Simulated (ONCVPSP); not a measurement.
What one change does to a pseudopotential (U (Z = 92), ONCV)

ONCVPSP 4.0.1 input, shortened (lines: element, Z, core and valence counts, functional; n l f; lmax; l rc ep ncon nbas qcut; lloc lpopt rc5 dvloc0; l nproj debl; icmod fcfact rcfact), LDA (Perdew-Wang 92), scalar-relativistic:

```
  U 92.00   12    6  -001012      upf
    1    0    2.00
    2    0    2.00
    2    1    6.00
    3    0    2.00
    3    1    6.00
    3    2   10.00
    4    0    2.00
    4    1    6.00
    4    2   10.00
    4    3   14.00
    5    0    2.00
    5    1    6.00
    5    2   10.00
    5    3    2.50
    6    0    2.00
    6    1    6.00
    6    2    1.50
    7    0    2.00
    3
    0    2.65    0.00    4    8    5.50
    1    2.70    0.00    4    9    5.70
    2    1.55    0.00    4    8   12.20
    3    1.25    0.00    4    9    9.30
    4    5    1.05    0.00
    0    2    2.10
    1    2    1.30
    2    3    2.30
    3    3    0.60
    1    0.55    0.00
```

Change: all radii but the core radius scaled by about 0.93 (s 2.46, p 2.50, d 1.44, f 1.16 bohr); local potential polynomial inside 0.98 bohr (lpopt 5, dvloc0 0 Ha).

Cutoffs: the cutoffs (Ha) at which the residual kinetic energy of the hardest occupied pseudo-wave falls to 1 and 0.1 mHa per electron; they do not see the model core or the augmentation charge, which bear on the density cutoff. Errors are all-electron minus pseudo energies relative to the spin-unpolarised reference configuration.

How do hardness, ghosts and transferability respond?

The potential gets harder (69 Ha and 211 Ha → 119 Ha and 250 Ha); the bound ghosts move from p, s to f, p, s; of the 4 tests that both files solve, the error grows in 3 and shrinks in 0 by more than 15 % and 0.3 meV (median size 18.2 → 21.2 meV). A smaller radius makes the pseudo-wave follow the all-electron one further in, where it bends more sharply, so more plane waves are needed. That the errors move this way runs against the usual rule that smaller radii transfer better.

| quantity | base | changed |
| --- | --- | --- |
| cutoff, loose | 69 Ha | 119 Ha |
| cutoff, tight | 211 Ha | 250 Ha |
| loose cutoff by channel | s 8.7 Ha, p 8.4 Ha, d 46 Ha, f 69 Ha | s 9.8 Ha, p 10 Ha, d 47 Ha, f 119 Ha |
| bound ghosts | s, p | s, p, f |
| GHOST(+) flags under 300 eV | f at 217.6 eV | s at 102.7 eV |
| error for 5d10 5f3 6s2 6p6 6d1 7s2, meV [ΔE -0.80 eV] | -17 | -20 |
| error for 5d10 5f3 6s2 6p6 6d1 7s1, meV [ΔE 6.12 eV] | -17 | -20 |
| error for 5d10 5f3 6s2 6p6 6d1 7s0, meV [ΔE 18.46 eV] | -19 | -22 |
| error for 5d10 5f3 6s2 6p6 6d0 7s2, meV [ΔE 4.77 eV] | -24 | -25 |
| rms error of d²Exc/dni dnj with the model core, mHa | 1.18 | 0.96 |

 A true bound ghost makes a file unfit for plane-wave use even where its test errors are small: the radial tests pick states by their node count and pass the ghost by.

Timing: of two timed runs behind this, the shorter needed 12 s of wall time and the longer 14 s, on one thread (processor not recorded).
